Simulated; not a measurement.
Reactions of C₂H₉BSSi (`CB[SiH](C)S`).

Computed with an electronic-structure code on PBE0-D4/def2-TZVP structures; ΔE is electronic, products minus reactants. CCSD(T)/CBS is the MP2 limit (def2-TZVPP, def2-QZVPP) plus CCSD(T) − MP2 in def2-TZVPP, frozen cores. This one scheme is used for every species. Functionals use def2-TZVPP. Triplets are unrestricted, without spin–orbit coupling. Each species was taken in one conformer, which may not be the lowest. Close contacts that the SMILES don't draw, and that count in the energies: S···B 2.12 Å in `CB[SiH](C)S`.

```json
{"reaction": "`CB[SiH](C)S` → `CCBS[SiH3]`", "PBE0-D4 (eV)": "-0.45", "HF/CBS(def2) (eV)": "-1.20", "ωB97X-V (eV)": "-0.64", "B2PLYP (eV)": "-0.68"}
{"reaction": "`CB[SiH](C)S` → `BC` + `C[Si]S`", "PBE0-D4 (eV)": "1.78", "HF/CBS(def2) (eV)": "0.81", "ωB97X-V (eV)": "1.62", "B2PLYP (eV)": "1.37"}
{"reaction": "`CB[SiH](C)S` + H₂ → `CB[SiH2]C` + H₂S", "PBE0-D4 (eV)": "0.57", "HF/CBS(def2) (eV)": "-0.35", "ωB97X-V (eV)": "0.36", "B2PLYP (eV)": "0.34"}
{"reaction": "`CB[SiH](C)S` → `CBS[SiH2]C`", "PBE0-D4 (eV)": "-1.07", "HF/CBS(def2) (eV)": "-1.73", "ωB97X-V (eV)": "-1.23", "B2PLYP (eV)": "-1.28"}
{"reaction": "`CB[SiH](C)S` + HCl → `CB[SiH](C)Cl` + H₂S", "PBE0-D4 (eV)": "-0.32", "HF/CBS(def2) (eV)": "-1.12", "ωB97X-V (eV)": "-0.53", "B2PLYP (eV)": "-0.53"}
{"reaction": "`CB[SiH](C)S` + H–F → `CB[SiH](C)F` + H₂S", "PBE0-D4 (eV)": "-0.53", "HF/CBS(def2) (eV)": "-1.58", "ωB97X-V (eV)": "-0.84", "B2PLYP (eV)": "-0.88"}
{"reaction": "`CB[SiH](C)S` → `[CH2]` (triplet) + `B[SiH](C)S`", "PBE0-D4 (eV)": "5.18", "HF/CBS(def2) (eV)": "2.89", "ωB97X-V (eV)": "5.10", "B2PLYP (eV)": "4.91"}
```

(1) Give the CCSD(T)/CBS values in the same order. (Best estimate.)

Largest T1 diagnostic: 0.014, for `C[Si]S`.

Answers

(1) The calculation gave: -0.61, 1.53, 0.45, -1.22, -0.46, -0.72, 5.04 eV.

Wall-clock times of runs on species here (2 to 14 atoms): PBE0-D4/def2-TZVPP single point (14 runs), 0.05 to 8.5 s each; wB97X-V/def2-TZVPP single point (14 runs), 0.15 to 22 s each; MP2/def2-QZVPP single point (8 runs), 12 to 56 s each; PBE0-D4/def2-TZVP vibrational analysis (12 runs), 0.15 s to 5.8 min each. They ran on 2 to 4 threads of various AMD EPYC and Arm Neoverse processors (where recorded). Some hosts were shared with other jobs. The program was a development build.
